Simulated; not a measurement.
Results of a calculation; reference values are marked as such.
All-electron atom: the actinium ion Ac3+ in [Rn]. Level of theory: scalar-relativistic Kohn-Sham, SCAN, spin-polarised, spherical densities, finite nucleus; meta-GGA in the generalised Kohn-Sham scheme; Fermi nuclear charge, rms radius 5.6697 fm (a radial shooting solver on a logarithmic mesh with Libxc functionals).

Radial electron density D(r) = 4 pi r^2 rho(r):

```
   r/bohr * D(r) (the largest magnitude, 171, reaches the edge; | marks zero)
 0.000652 |  *
0.0008766 |    *
 0.001179 |      *
 0.001584 |          *
  0.00213 |              *
 0.002864 |                    *
  0.00382 |                           *
 0.005136 |                                 *
 0.006905 |                                      *
 0.009284 |                                        *
  0.01248 |                                      *
  0.01665 |                                   *
  0.02238 |                                     *
  0.03009 |                                             *
  0.04046 |                                                      *
  0.05439 |                                                   *
  0.07313 |                                           *
  0.09754 |                                               *
   0.1311 |                                                    *
   0.1763 |                                      *
    0.237 |                               *
   0.3187 |                                    *
   0.4285 |                        *
   0.5715 |            *
   0.7684 |          *
    1.033 |     *
    1.389 |  *
    1.867 | *
    2.511 |*
    3.348 *
    4.502 *
    6.053 *
```

D(r) has 4 maxima, at r = 0.00914, 0.0442, 0.124, 0.309 bohr, and minima at 0.0182, 0.0786, 0.221 bohr, inside which lie 1.85, 10.90, 30.15 electrons.

Time and hardware: the run behind this took 0.27 s (wall time) on one thread (processor not recorded).
